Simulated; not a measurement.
Results of a calculation; reference values are marked as such.
All-electron atom: the polonium ion Po3+ in [Xe] 4f14 5d9 6s2 6p2 (not the ground configuration). Level of theory: scalar-relativistic Kohn-Sham, PBEsol, spin-polarised, spherical densities, finite nucleus; open shells are filled with parallel spins first (spin-orbit coupling, left out, can overturn this in heavy ions); Fermi nuclear charge, rms radius 5.5628 fm (a radial shooting solver on a logarithmic mesh with Libxc functionals).

Normalised radial functions P(r) = r R(r), r in bohr:

r         5p down
0.003295   0.0231
0.004466   0.0374
0.006102   0.0603
0.008336   0.0951
0.0113     0.1437
0.01543    0.2088
0.02108    0.2812
0.02858    0.3349
0.03904    0.3258
0.05333    0.1931
0.07228   -0.0731
0.09875   -0.3808
0.1349    -0.4605
0.1828    -0.1060
0.2498     0.4946
0.3412     0.6617
0.4625     0.0307
0.6318    -0.8998
0.8631    -1.2447
1.17      -0.8814
1.598     -0.3556
2.183     -0.0786
2.959     -0.0089
4.042     -0.0004
5.522     0.0000
7.484     0.0000
10.22     0.0000

5p down: eigenvalue -140.82 eV, 3 radial nodes at r = 0.0672, 0.193, 0.467 bohr, <r> = 0.914 bohr, 90 % of the charge inside 1.31 bohr.

Run time: the calculation behind this took 0.32 s of wall time on one thread (processor not recorded).
